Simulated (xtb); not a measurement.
xtb input (GFN2-xTB):

```bash
xtb mol.xyz --gfn 2 --ohess tight --chrg 0 --uhf 1
```
mol.xyz:
```
10

N     -2.37987538    -0.56172810    -0.00514440
C     -1.02085947    -0.29107668     0.01135479
C      0.01810620    -1.19979976    -0.39907421
C      1.28269059    -0.75045040    -0.44567714
S      1.28922317     0.89029519     0.14744828
C     -0.36993233     0.84787464     0.35523475
H     -2.57891617    -1.56054101     0.13152240
H     -2.92385411     0.01894927     0.66712926
H      2.19693436    -1.26339368    -0.71479167
H     -0.84471320     1.81447255     0.74822632
```

Output:

```
           -------------------------------------------------
          |                Calculation Setup                |
           -------------------------------------------------

           -------------------------------------------------
          |                 G F N 2 - x T B                 |
           -------------------------------------------------

        Reference                      10.1021/acs.jctc.8b01176
      * Hamiltonian:
        H0-scaling (s, p, d)           1.850000    2.230000    2.230000
        zeta-weighting                 0.500000
      * Dispersion:
        s8                             2.700000
        a1                             0.520000
        a2                             5.000000
        s9                             5.000000
      * Repulsion:
        kExp                           1.500000    1.000000
        rExp                           1.000000
      * Coulomb:
        alpha                          2.000000
        third order                    shell-resolved
        anisotropic                    true
        a3                             3.000000
        a5                             4.000000
        cn-shift                       1.200000
        cn-exp                         4.000000
        max-rad                        5.000000

          ...................................................
          :                      SETUP                      :
          :.................................................:
          :  # basis functions                  34          :
          :  # atomic orbitals                  33          :
          :  # shells                           17          :
          :  # electrons                        31          :
          :  max. iterations                   250          :
          :  Hamiltonian                  GFN2-xTB          :
          :  restarted?                      false          :
          :  GBSA solvation                  false          :
          :  PC potential                    false          :
          :  electronic temp.          300.0000000     K    :
          :  accuracy                    1.0000000          :
          :  -> integral cutoff          0.2500000E+02      :
          :  -> integral neglect         0.1000000E-07      :
          :  -> SCF convergence          0.1000000E-05 Eh   :
          :  -> wf. convergence          0.1000000E-03 e    :
          :  Broyden damping             0.4000000          :
          :  net charge                          0          :
          :  unpaired electrons                  1          :
          ...................................................

 iter      E             dE          RMSdq      gap      omega  full diag
   1    -16.6433437 -0.166433E+02  0.550E+00    3.06       0.0  T
   2    -16.6745819 -0.312382E-01  0.534E+00    1.21       1.0  T
   3    -16.8390849 -0.164503E+00  0.296E+00    2.72       1.0  T
   4    -16.8402610 -0.117612E-02  0.182E+00    2.70       1.0  T
   5    -16.8492863 -0.902526E-02  0.637E-01    3.19       1.0  T
   6    -16.8520221 -0.273584E-02  0.222E-01    3.10       1.0  T
[...]
     1   7 N        2   6 C                                       1.3817434
     3   6 C        4   6 C                                       1.3227330
     2   6 C        6   6 C                                       1.3672526
     5  16 S        6   6 C                                       1.7340518 (max)
     1   7 N        7   1 H                                       1.0083887
     1   7 N        8   1 H                                       1.0083708 (min)
     4   6 C        9   1 H                                       1.0685051
     6   6 C       10   1 H                                       1.0718638

 * 5 distinct bonds (by element types)

   Z      Z             #   av. dist./Å        max./Å        min./Å
   1 H    6 C           2     1.0701845     1.0718638     1.0685051
   6 C    6 C           2     1.3449928     1.3672526     1.3227330
   1 H    7 N           2     1.0083798     1.0083887     1.0083708
   6 C    7 N           1     1.3817434     1.3817434     1.3817434
   6 C   16 S           1     1.7340518     1.7340518     1.7340518

           -------------------------------------------------
          |               Frequency Printout                |
           -------------------------------------------------
 projected vibrational frequencies (cm⁻¹)
eigval :       -0.00    -0.00     0.00     0.00     0.00     0.00
eigval :      234.23   286.83   342.26   363.28   510.59   528.70
eigval :      612.01   626.69   661.08   715.77   727.75   853.05
eigval :      948.00  1037.27  1089.33  1146.14  1362.87  1477.35
eigval :     1513.85  1603.84  3153.21  3191.23  3446.65  3497.68
 reduced masses (amu)
   1: 15.75   2: 22.24   3: 21.77   4: 16.93   5: 12.82   6: 13.88   7: 14.15   8:  2.05
   9: 10.91  10: 12.38  11: 19.00  12: 12.39  13:  6.09  14: 11.41  15:  6.05  16: 13.81
  17:  2.93  18: 13.91  19:  8.10  20:  3.35  21:  3.96  22:  6.32  23: 10.74  24:  5.00
  25:  9.39  26: 11.76  27:  1.86  28:  1.90  29:  1.46  30:  2.14
 IR intensities (km·mol⁻¹)
   1:  0.70   2:  0.99   3:  0.01   4:  0.42   5:  0.30   6:  0.34   7:  4.51   8: 31.06
   9:  0.99  10:  1.42  11: 11.38  12: 20.38  13:  7.49  14: 70.29  15:282.91  16: 24.11
  17: 31.74  18:  4.56  19: 14.03  20:  3.78  21:  3.45  22: 43.12  23: 21.69  24:  4.68
  25: 72.85  26:196.87  27: 10.36  28:  1.03  29:  3.67  30:  0.88
 Raman intensities (Ä⁴*amu⁻¹)
   1:  0.00   2:  0.00   3:  0.00   4:  0.00   5:  0.00   6:  0.00   7:  0.00   8:  0.00
   9:  0.00  10:  0.00  11:  0.00  12:  0.00  13:  0.00  14:  0.00  15:  0.00  16:  0.00
  17:  0.00  18:  0.00  19:  0.00  20:  0.00  21:  0.00  22:  0.00  23:  0.00  24:  0.00
  25:  0.00  26:  0.00  27:  0.00  28:  0.00  29:  0.00  30:  0.00
 output can be read by thermo (or use thermo option).
 writing <g98.out> molden fake output.
 recommended (thermochemical) frequency scaling factor: 1.0
           -------------------------------------------------
          |             Thermodynamic Functions             |
           -------------------------------------------------

c1  symmetry found (for desy threshold:  0.10E+00) used in thermo

          ...................................................
          :                      SETUP                      :
          :.................................................:
          :  # frequencies                          24      :
          :  # imaginary freq.                       0      :
Note: The following floating-point exceptions are signalling: IEEE_UNDERFLOW_FLAG IEEE_DENORMAL
normal termination of xtb
          :  linear?                             false      :
          :  only rotor calc.                    false      :
          :  symmetry                               c1      :
          :  rotational number                       1      :
          :  scaling factor                  1.0000000      :
          :  rotor cutoff                   50.0000000 cm⁻¹ :
          :  imag. cutoff                  -20.0000000 cm⁻¹ :
          :.................................................:

    mode    ω/cm⁻¹     T·S(HO)/kcal·mol⁻¹    T·S(FR)/kcal·mol⁻¹   T·S(vib)
   ------------------------------------------------------------------------
       1    234.23    -0.55046 ( 99.79%)    -0.59894 (  0.21%)    -0.55056
       2    286.83    -0.44502 ( 99.91%)    -0.53896 (  0.09%)    -0.44511
   ------------------------------------------------------------------------

   temp. (K)  partition function   enthalpy   heat capacity  entropy
                                   cal/mol     cal/K/mol   cal/K/mol   J/K/mol
 298.15  VIB   4.51                 1838.546     15.700      9.159
         ROT  0.143E+06              888.752      2.981     26.568
         INT  0.643E+06             2727.298     18.681     35.727
         TR   0.941E+27             1481.254      4.968     39.644
         TOT                        4208.5519    23.6490    75.3713   315.3534

       T/K    H(0)-H(T)+PV         H(T)/Eh          T*S/Eh         G(T)/Eh
   ------------------------------------------------------------------------
    298.15    0.670675E-02    0.748916E-01    0.358113E-01    0.390803E-01
   ------------------------------------------------------------------------

         :::::::::::::::::::::::::::::::::::::::::::::::::::::
         ::                  THERMODYNAMIC                  ::
         :::::::::::::::::::::::::::::::::::::::::::::::::::::
         :: total free energy         -16.600144444553 Eh   ::
         ::.................................................::
         :: total energy              -16.639224702006 Eh   ::
         :: zero point energy           0.068184826601 Eh   ::
         :: G(RRHO) w/o ZPVE           -0.029104569147 Eh   ::
         :: G(RRHO) contrib.            0.039080257454 Eh   ::
         :::::::::::::::::::::::::::::::::::::::::::::::::::::

optimized geometry written to: xtbopt.xyz

           -------------------------------------------------
          | TOTAL ENERGY              -16.639224702006 Eh   |
          | TOTAL ENTHALPY            -16.564333121098 Eh   |
          | TOTAL FREE ENERGY         -16.600144444553 Eh   |
          | GRADIENT NORM               0.000211120304 Eh/α |
          | HOMO-LUMO GAP               3.047118346912 eV   |
           -------------------------------------------------

------------------------------------------------------------------------
------------------------------------------------------------------------
 total:
 SCF:
 ANC optimizer:
 analytical hessian:
```
